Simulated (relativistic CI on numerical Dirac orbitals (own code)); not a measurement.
Radial Dirac CI calculation of Sg VII: levels, rates and radial parameters.

Command:

```sh
python run_levels.py task.json out
```

Input:

```
atom Sg  Z=106  charge=6  electrons=100
nucleus A=269  rms_radius_fm=5.9666
hamiltonian dirac-coulomb  breit=on  qed=on  c_scale=1
orbitals kli  potential=per-configuration
slater_scale 1
correlation none
mixing on
configurations
  [Rn] 5f14
  [Xe] 4f14 5d10 5f14 6s2 6p5 6d
  [Rn] 5f12 6d2
  [Rn] 5f13 6d
  [Rn] 5f13 7s
  [Xe] 4f14 5d10 5f14 6s2 6p4 6d2
  [Xe] 4f14 5d10 5f14 6s2 6p5 6f
  [Rn] 5f13 5g
  [Xe] 4f14 5d10 5f14 6s2 6p5 7s
  [Rn] 5f13 7p
  [Xe] 4f14 5d10 5f14 6s2 6p5 6g
  [Xe] 4f14 5d10 5f14 6s 6p6 6d
  [Xe] 4f14 5d10 5f14 6s2 6p5 7p
  [Rn] 5f13 7d
  [Rn] 5f13 6f
  [Rn] 5f13 8s
  [Xe] 4f14 5d10 5f14 6s2 6p4 6f2
  [Rn] 5f13 8p
  [Rn] 5f12 7p2
  [Xe] 4f14 5d10 5f14 6s2 6p5 7d
  [Xe] 4f14 5d10 5f14 6s 6p6 6f
  [Xe] 4f14 5d10 5f14 6s2 6p5 8s
  [Rn] 5f13 8d
  [Rn] 5f13 9s
  [Xe] 4f14 5d10 5f14 6s2 6p4 6d 7p
  [Xe] 4f14 5d10 5f14 6p6 6d2
  [Xe] 4f14 5d10 5f14 6s2 6p4 7s 7p
  [Xe] 4f14 5d10 5f13 6s2 6p5 6f 7s
  [Rn] 5f13 6g
  [Xe] 4f14 5d10 5f14 6s 6p6 6g
  [Xe] 4f14 5d10 5f14 5g 6s2 6p5
  [Xe] 4f14 5d10 5f14 6s2 6p4 6d 6f
  [Xe] 4f14 5d10 5f14 6s2 6p5 8d
  [Xe] 4f14 5d10 5f14 6s2 6p5 9s
  [Xe] 4f14 5d10 5f13 6s 6p6 7s2
  [Xe] 4f14 5d10 5f14 6s 6p5 7s2
  [Xe] 4f14 5d10 5f14 6s 6p6 7p
end
```

Hardware: one thread of Neoverse-V2, on a shared host. Rates were computed among at most 200 levels.

How large is the problem, and how long does it take?

1982 determinants at the lowest M give 1982 levels; 369 SCF iterations in all; about 5.5 s of CPU and 0.13 GiB at the peak.
